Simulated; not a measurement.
The berkelium ion Bk2+, 95 electrons, occupied as [Rn] 5f9.

All-electron calculation, Dirac Kohn-Sham, exchange-only LDA, spin-unpolarised, spherical densities, finite nucleus; open shells are shared between the two j in proportion to 2j + 1; Fermi nuclear charge, rms radius 5.82 fm (estimated from 0.836 A^(1/3) + 0.57 fm). Program: a radial shooting solver on a logarithmic mesh with Libxc functionals.

Energy parts (eV):
| part | energy |
|---|---|
| total | -875452.83 |
| kinetic | 1103692.11 |
| electron-nucleus | -2288441.48 |
| Hartree | 322959.18 |
| exchange | -13662.63 |

Orbitals (lengths in bohr, moments of r in powers of bohr; r(90%) holds 90 % of the orbital's charge):
orbital,occ.,eigenvalue (eV),<r^4>,r(90%),<1/r>,<r^2>
1s1/2,2,-131615.1,1.477e-07,0.0235,134.9,0.0002252
2s1/2,2,-25099.48,0.00001947,0.0827,34.55,0.003285
2p1/2,2,-24287.51,0.00001090,0.0712,34.59,0.002231
2p3/2,4,-19296.71,0.00002261,0.0858,24.23,0.003389
3s1/2,2,-6450.249,0.0006911,0.201,12.49,0.02130
3p1/2,2,-6071.142,0.0005781,0.193,12.42,0.01899
3p3/2,4,-4905.464,0.0009820,0.220,9.673,0.02504
3d3/2,4,-4301.061,0.0006124,0.196,9.580,0.01865
3d5/2,6,-4071.796,0.0007102,0.203,9.057,0.02025
4s1/2,2,-1700.461,0.01366,0.421,5.365,0.09768
4p1/2,2,-1525.260,0.01368,0.422,5.262,0.09660
4p3/2,4,-1213.060,0.02199,0.475,4.315,0.1230
4d3/2,4,-933.5322,0.02233,0.479,4.143,0.1206
4d5/2,6,-877.2044,0.02535,0.494,3.958,0.1288
4f5/2,6,-508.6294,0.02465,0.492,3.712,0.1186
4f7/2,8,-493.3021,0.02619,0.499,3.643,0.1225
5s1/2,2,-395.2746,0.2296,0.849,2.424,0.4051
5p1/2,2,-324.0647,0.2682,0.884,2.315,0.4340
5p3/2,4,-245.0346,0.4379,0.999,1.954,0.5540
5d3/2,4,-140.3183,0.6999,1.13,1.733,0.6814
5d5/2,6,-128.5696,0.8102,1.17,1.659,0.7321
5f5/2,3.85714,-16.9944,7.673,1.97,1.115,1.827
5f7/2,5.14286,-15.5299,9.309,2.06,1.078,1.983
6s1/2,2,-66.8819,5.713,1.90,1.008,1.987
6p1/2,2,-46.0187,9.356,2.15,0.8909,2.497
6p3/2,4,-33.8065,18.32,2.55,0.7343,3.476
6d3/2,0,-12.6941,115.3,4.06,0.4739,8.238
6d5/2,0,-11.9822,139.5,4.26,0.4488,9.081
6f5/2,0,-3.7340,7022,11.4,0.1551,67.32
6f7/2,0,-3.7171,7223,11.5,0.1545,68.41
7s1/2,0,-14.4067,232.5,4.82,0.3737,12.66
7p1/2,0,-10.3668,488.5,5.81,0.3111,18.22
7p3/2,0,-8.8675,829.4,6.63,0.2714,23.87

The highest occupied level is 5f7/2 at -15.530 eV. The density falls to 0.001 e/bohr^3 at r = 3.66 bohr. Summed over all electrons, <r^2> = 55.36 bohr^2, which gives a Langevin (diamagnetic) susceptibility term of -43.8 x 10^-6 cm^3/mol.

Timing: the calculation behind this took 0.21 s on one thread (processor not recorded).
